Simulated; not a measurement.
Program: an electronic-structure code.

Input:

```yaml
crystal:
  periodic: [false, false, false]
  atoms:
    - { symbol: "N", position_ang: [-0.921271, -1.55047, 0.475404] }
    - { symbol: Si, position_ang: [0.394964, -0.673691, -0.203715] }
    - { symbol: "N", position_ang: [1.669888, -0.702851, 0.958374] }
    - { symbol: F, position_ang: [1.068082, -1.386225, -1.52536] }
    - { symbol: Si, position_ang: [-0.405715, 1.425173, -0.933017] }
    - { symbol: O, position_ang: [-0.975922, 2.300792, 0.388212] }
    - { symbol: H, position_ang: [-0.71771, -2.417975, 0.940245] }
    - { symbol: H, position_ang: [-1.782683, -1.62392, -0.033676] }
    - { symbol: H, position_ang: [1.526825, -0.276169, 1.854487] }
    - { symbol: H, position_ang: [2.603941, -0.531359, 0.635138] }
    - { symbol: H, position_ang: [-1.483493, 1.262282, -1.951526] }
    - { symbol: H, position_ang: [0.67976, 2.250679, -1.515187] }
    - { symbol: H, position_ang: [-1.636266, 1.888933, 0.925422] }
basis:
  gaussian: { orbitals: cc-pVDZ }
hamiltonian:
  xc: hf
neb:
  order_check: false
  images: 5
  f_tol: 0.05
  max_iterations: 8
  final_atoms:
    - { symbol: "N", position_ang: [-0.96330837, -0.88376286, 0.43364865] }
    - { symbol: Si, position_ang: [0.62181448, -0.39361754, -0.22571449] }
    - { symbol: "N", position_ang: [1.88798442, -0.75278982, 0.89160952] }
    - { symbol: F, position_ang: [0.70104341, -1.44343642, -1.50409536] }
    - { symbol: Si, position_ang: [0.3753376, 1.88394202, -0.95014396] }
    - { symbol: O, position_ang: [-1.6573036, 1.52049963, -0.75017812] }
    - { symbol: H, position_ang: [-1.02285485, -0.84409754, 1.43838928] }
    - { symbol: H, position_ang: [-1.26544158, -1.79848022, 0.13801719] }
    - { symbol: H, position_ang: [2.71186339, -0.1803898, 0.87990577] }
    - { symbol: H, position_ang: [2.13803639, -1.71003857, 1.06682819] }
    - { symbol: H, position_ang: [-2.13197925, 1.51078469, -1.57151675] }
    - { symbol: H, position_ang: [0.40794537, 2.39534892, 0.48003292] }
    - { symbol: H, position_ang: [-1.78273742, 0.66123653, -0.31198185] }
  initial_path: idpp
  optimiser: cg
```

Launched with:

```bash
$ dft run input.yaml --threads 2 --pin off --max-ram 3072MiB --backend cpu --events-out ev --progress --plain --runs-dir out
```

Task: What happens when this is run?

Result: The program refused the input.

```
Error: YAML parse error: error: line 41 column 14: unknown variant `cg`, expected one of quadratic_models, fire, lbfgs
  --> <input>:41:14
   |
39 |     - { symbol: H, position_ang: [-1.78273742, 0.66123653, -0.31198185] }
40 |   initial_path: idpp
41 |   optimiser: cg
   |              ^ unknown variant `cg`, expected one of quadratic_models, fire, lbfgs
```

Run time: the run behind this (13 atoms in its input) lasted 0.02 s of wall time on 2 threads of Arm Neoverse V1. The host was shared, and the program was a development build.
